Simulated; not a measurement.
Ideal-gas functions of Cl2FGeH3OSi, SMILES `F[Si](Cl)(Cl)[O][GeH3]` at 298.15 K and 1 bar, from a frequency run at PBE0-D4/def2-TZVP.

Molar mass 209.62 g/mol, point group C1 (symmetry number 1), electronic degeneracy 1, moments of inertia 301.379, 713.172, 804.609 u Å². Harmonic wavenumbers (cm⁻¹, unscaled): 17, 33, 64, 171, 210, 250, 302, 310, 443, 622, 622, 645, 654, 847, 871, 871, 937, 1110, 2180, 2188, 2204.

Use S(trans) = R[1.5 ln M + 2.5 ln T − 1.1517]; rotational temperatures θ = 24.2544 K / I; S(rot) = R[ln(√π/σ · √(T³/θAθBθC)) + 1.5]; for each mode x = 1.438777 ν̃/T, S = R[x/(eˣ − 1) − ln(1 − e⁻ˣ)] and H = RT x/(eˣ − 1); 1 cm⁻¹ = 0.0119627 kJ/mol; R = 8.31446 J/(mol·K).

By hand: the entropy, in J/(mol·K).

Translation 175.5. Rotation: θ = 0.0805, 0.034, 0.0301 K, giving 127.4. Vibration, mode by mode: 29.11, 23.60, 18.12, 10.14, 8.55, 7.24, 5.88, 5.70, 3.42, 1.73, 1.73, 1.58, 1.53, 0.72, 0.66, 0.66, 0.50, 0.25, 0.00, 0.00, 0.00, in all 121.1. Electronic 0.0. Sum 424.0 J/(mol·K).

By hand: H − E and G − E in kJ/mol, counted from the electronic energy.

Zero-point energy ½ × 15551 × 0.0119627 = 93.0; thermal vibration 16.1; translation, rotation and pV give 4 RT = 9.9. H − E = 119.0 kJ/mol, and G − E = 119.0 − 298.15 × 424.0/1000 = -7.4 kJ/mol.

Vibration gives 29 % of the entropy, 70.8 J/(mol·K) of it from the modes under 150 cm⁻¹: soft modes count most, and the harmonic formula is weakest for them. The sum counts one conformer and one mirror image; others add a mixing term.

Wall times of runs on this molecule (9 atoms): PBE0-D4/def2-TZVP vibrational analysis, 34 s; PBE0-D4/def2-TZVP relaxation, 4 min. They ran on one NVIDIA H100 GPU, with 3 threads (processor not recorded). Some GPUs were shared, so the times are rough. The program was a development build.
